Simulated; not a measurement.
C₆H₁₆CuN₆S₂ (relaxed from a model of trans-Cu(NCS)2(en)2, whose bonding it doesn't keep). Total charge 0; doublet. Geometry PBE-D4/def2-SVP, basis def2-TZVP.

```tsv
atom	x (Å)	y (Å)	z (Å)
C1	0.692	-0.575	2.511
C2	-1.052	0.052	-2.782
C3	-2.781	0.448	0.388
C4	-2.448	-0.988	0.785
C5	2.702	-0.143	-1.078
C6	2.783	0.875	0.059
Cu7	-0.026	0.181	-0.333
N8	0.977	-1.586	1.938
N9	-0.320	0.913	-2.362
N10	-1.549	1.247	0.520
N11	-1.302	-1.444	-0.018
N12	1.556	-1.024	-0.816
N13	1.476	1.541	0.217
S14	0.304	0.846	3.269
S15	-2.044	-1.160	-3.262
H16	-1.239	1.336	1.517
H17	-1.649	2.182	0.105
H18	-3.612	0.845	1.011
H19	-3.102	0.473	-0.674
H20	-2.153	-1.020	1.854
H21	-3.340	-1.638	0.659
H22	-1.597	-1.773	-0.962
H23	-0.747	-2.152	0.485
H24	1.650	-1.558	0.078
H25	1.351	-1.654	-1.601
H26	3.661	-0.701	-1.164
H27	2.516	0.372	-2.044
H28	3.004	0.351	1.011
H29	3.611	1.594	-0.123
H30	1.378	2.359	-0.397
H31	1.300	1.802	1.207
```

```
run  HOMO (eV)  LUMO (eV)
  A      -8.84       2.39
  B      -5.24      -4.09
  C      -5.00      -4.30
  D      -6.22      -2.76
```

Single mean-field runs in def2-TZVP are fitted with def2-universal-jkfit. In the doublet geometry the species has come apart into loosely held pieces.

HOMO and LUMO are taken over both spins.

Problem. The runs used HF, PBE, PBE0, r2SCAN. Estimate which is which.

Solution. A HF (100 % exact exchange); B r2SCAN (0 % exact exchange); C PBE (0 % exact exchange); D PBE0 (25 % exact exchange). Exact exchange lowers occupied and raises empty levels; among semilocal functionals meta-GGAs tend to open the gap a little, and such runs are hard to tell apart. The gap grows from 0.70 eV (PBE) to 11.23 eV (HF).

Run times: 4 timed runs behind this (inputs of 31 atoms) took 6 to 8 s of wall time each, on one NVIDIA H100 GPU, with 2 threads of AMD EPYC 7R13. Among them: PBE-D4/def2-TZVP single point, 7.5 s. Launch command: `dft run in.yaml --threads 2 --pin off --events-out ev --progress --plain --max-ram 20480MiB --backend cuda --devices 0, --max-vram 18GiB`. The hosts and some GPUs were shared, and the program was a development build.
